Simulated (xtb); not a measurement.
C$_{6}$H$_{5}$CuO (SMILES [O+]#[C-]->[Cu+].c1cc[cH-]c1), singlet, geometry from GFN2-xTB (such geometries of metal compounds can be far from the true shape). Base run: GFN1-xTB in xtb.

Input for xtb:
```
$ xtb mol.xyz --gfn 1 --chrg 0 --uhf 0 --json

# file mol.xyz
13

Cu     0.18570993     0.08131519     0.31045826
C     -1.69158748    -0.52365510    -0.52738324
C     -0.70150524    -1.47033567    -0.87167620
C      0.28648960    -0.81046375    -1.63550854
C     -0.09297826     0.54404009    -1.76328993
C     -1.31549713     0.72129759    -1.07843083
H     -2.61114127    -0.73229888    -0.00827553
H     -0.73605161    -2.52519129    -0.66032254
H      1.13508477    -1.27547793    -2.10692370
H      0.41642099     1.28977982    -2.34892538
H     -1.89887404     1.62548294    -1.05188948
O      1.63071372     0.71402643     2.72612537
C      1.05895574     0.46367574     1.77029609
```

The base run was repeated with changes; each row names its change, and settings that it needs were set with it.

```csv
change,ΔE vs base (kcal/mol),SCF cycles,dipole (D)
base,0.000,11,1.24
charge = -1; multiplicity = 2,-112.1,9,-
charge = 0; multiplicity = 3,85.7,10,6.49
charge = 2; multiplicity = 1,761.4,13,-
charge = 0; multiplicity = 5,207.7,24,6.79
charge = 1; multiplicity = 2,317.2,11,-
charge = 1; multiplicity = 4,410.7,17,-
```

All states are at the same geometry, so the differences are vertical. In GFN-xTB differences between charges lack an empirical shift and aren't ionisation energies, and spin states lack spin polarisation.
